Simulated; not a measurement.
One change: `C[O][In]([F])[SH]` becomes `C[O][In]([SH])[O]C`.

PBE0-D4/def2-TZVP geometries, multiplicity 1. Each molecule was computed in one conformer, which needn't be the lowest.

Elements past krypton have def2 core potentials.

| property | `C[O][In]([F])[SH]` |
| --- | --- |
| size of the dipole moment (PBE/def2-TZVPP) / D | 1.84 |
| LUMO energy (ωB97M-V/def2-TZVPP) / eV | -0.22 |
| HOMO energy (PBE/def2-TZVPP) / eV | -6.39 |
| HOMO–LUMO gap (PBE0/def2-TZVPP) / eV | 5.72 |
| LUMO energy (B3LYP/def2-TZVPP) / eV | -2.47 |
| HOMO energy (PBE0/def2-TZVPP) / eV | -7.87 |

Problem. Give the same properties after the change, and the shifts. (Estimate.)

Solution. Computed: 
```tsv
property	`C[O][In]([SH])[O]C`	shift
size of the dipole moment (PBE/def2-TZVPP) / D	1.48	-0.36
LUMO energy (ωB97M-V/def2-TZVPP) / eV	0.12	0.34
HOMO energy (PBE/def2-TZVPP) / eV	-6.07	0.32
HOMO–LUMO gap (PBE0/def2-TZVPP) / eV	5.84	0.12
LUMO energy (B3LYP/def2-TZVPP) / eV	-2.07	0.40
HOMO energy (PBE0/def2-TZVPP) / eV	-7.59	0.28
```

With PBE0 the HOMO rises by 0.28 eV and the LUMO rises by 0.38 eV, so the gap widens by about 0.10 eV. PBE moves the HOMO by 0.32 eV and ωB97M-V by 0.25 eV. Dipoles are sizes alone; their direction can turn.

B3LYP here is the variant with VWN-RPA as its local correlation; programs differ in this.

Positive LUMOs are unbound, so they and the gaps depend on the basis.

Wall-clock times of runs on species here (9 to 13 atoms): PBE0-D4/def2-TZVPP single point (2 runs), 2.5 to 2.6 s each on 2 to 4 threads, plus one NVIDIA H100 GPU for one of the runs; PBE0-D4/def2-TZVP vibrational analysis (2 runs), 2 to 2.4 min each on 2 to 4 threads, plus one NVIDIA H100 GPU for one of the runs. They ran on AMD EPYC 7R13 or Intel Xeon at 2.8 GHz. The hosts and some GPUs were shared, so the times are rough. The program was a development build.
